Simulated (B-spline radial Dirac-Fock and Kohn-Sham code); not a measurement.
Pa⁺: non-radiative channels of the K vacancy

System: Pa⁺, configuration 1s2 2s2 2p6 3s2 3p6 3d10 4s2 4p6 4d10 4f14 5s2 5p6 5d10 5f2 6s2 6p6 7s2.

These are calculated numbers from a radial atomic solver; the model is independent-particle radiative and Coulomb Auger rates from relativistic LDA hole-state orbitals, with Dirac-Fock energies. Kinetic energies are configuration averages from the vacuum level; the two-hole energies are estimated from single-hole states. The rates lack the Breit term, which in heavy atoms raises K-L1L1 and K-L1L2.

```
transition  kinetic energy (eV)  width (meV)  share (%)
    K-L1L1              70045.5          197        9.8
    K-L1L2              70851.3          311       15.4
    K-L2L2              71553.8         21.4        1.1
    K-L1L3              74470.1          176        8.7
    K-L2L3              75207.7          388       19.2
    K-L3L3              78820.0          126        6.3
    K-L1M1              85977.9         80.7        4.0
    K-L1M2              86321.2         72.5        3.6
    K-L2M1              86767.0         51.2        2.5
    K-L1M3              87168.7         43.2        2.1
    K-L2M3              87962.5         80.3        4.0
    K-L1N1              90022.5         21.3        1.1
    K-L1N2              90181.9         19.1        0.9
    K-L3M1              90355.1         28.0        1.4
    K-L1N3              90405.1         11.4        0.6
    K-L3M2              90703.3         69.4        3.4
    K-L2N1              90820.9         12.8        0.6
    K-L2N3              91204.6         20.3        1.0
    K-L3M3              91554.7         52.7        2.6
    K-L3M4              92104.2         13.0        0.6
    K-L3N2              94565.2         17.3        0.9
    K-L3N3              94789.3         13.4        0.7
    K-M1M2             102117.9         12.1        0.6
    K-M2M3             103303.1         14.6        0.7
```

The listed channels hold 92 % of the non-radiative rate. Summed by principal shells, of 2.02 eV in all: KLL 60.4 %, KLM 26.2 %, KLN 6.8 %, KMM 2.7 %, KLO 1.6 %, KMN 1.4 %.
